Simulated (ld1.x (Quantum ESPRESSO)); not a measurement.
## Pseudopotential generation for gallium: ultrasoft, PBE, scalar-relativistic.

- Element: Ga
- Generator: ld1.x (Quantum ESPRESSO) 7.5
- Type: ultrasoft
- Functional: PBE
- Relativity: scalar-relativistic
- Frozen core: [Ar]
- Valence charge: 13
- Reference configuration: 3d10 4s1.5 4p1.5
- Partial waves: 4s (bound): rcut 1.15, rcutus 1.50 bohr; 4s channel at -0.3 Ry: rcut 1.15, rcutus 1.50 bohr; 4p (bound): rcut 1.70, rcutus 1.80 bohr; 4p channel at 4.3 Ry: rcut 1.70, rcutus 1.80 bohr; 3d (bound): rcut 1.10, rcutus 1.25 bohr; 3d channel at -0.95 Ry: rcut 1.10, rcutus 1.25 bohr
- Local potential: all-electron potential smoothed inside 1.35 bohr (lloc = -1)
- Core correction: Bessel-smoothed model core inside 0.90 bohr
- Augmentation charge: built from norm-conserving waves at rcut, not smoothed further

All-electron outer shells of the reference configuration (PBE, scalar-relativistic, ld1.x):

| shell | level (eV) | outermost node (bohr) | outermost maximum (bohr) |
| --- | --- | --- | --- |
| 3s | -149.12 | 0.27 | 0.56 |
| 3p | -99.85 | 0.24 | 0.56 |
| 3d | -20.12 | – | 0.53 |
| 4s | -9.52 | 0.81 | 1.87 |
| 4p | -2.98 | 0.87 | 2.50 |

(1) Does this generation succeed?

Results:

(1) No. ld1.x (Quantum ESPRESSO) 7.5 stopped with "run_pseudo: Errors in PS-KS equation": the pseudo-atom solver did not find the valence states with the expected number of nodes, which is the usual sign of a ghost state. Before that it printed "Warning: n=1, l=0 expected 0 nodes, found 1".

Time and hardware: the calculation behind this lasted 1.1 s of wall time on one thread (processor not recorded).
